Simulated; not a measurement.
A geometry optimisation was started from the structure below. [GeI2]+ (intended: bonds Ge1–I2, Ge1–I3), every atom displaced at random, sigma 0.10 A.

```xyz
3

Ge    -0.0555     0.1166     1.0829
I      1.0903    -1.7309    -0.6115
I     -1.0348     1.6143    -0.4714
```
Charge +1, spin multiplicity 2.

Does this structure survive relaxation with PBE0/def2-TZVP with def2 ECPs, unrestricted, and what comes out?

After 7 energy evaluations the energy has fallen by 10.6 kcal/mol and the intended bonds are there. The end point (C2v): minimum.

Final geometry:
```xyz
3

Ge     0.0156    -0.0033     0.7835
I      1.1420    -1.8071    -0.4222
I     -1.1576     1.8103    -0.3613
```

At the end point <S²> = 0.76. Spin–orbit coupling is left out, which matters for heavy atoms. Bonds are judged by distance (1.2 times the sum of covalent radii, 1.32 for bridging hydrogen, 1.5 where pieces are held stiffly; atoms across a flat four-ring of two O, N, S or halogen bridges, and doubly bridged s-block atoms, are not joined).

The first relaxation and Hessian took around 3 core-minutes (rough).
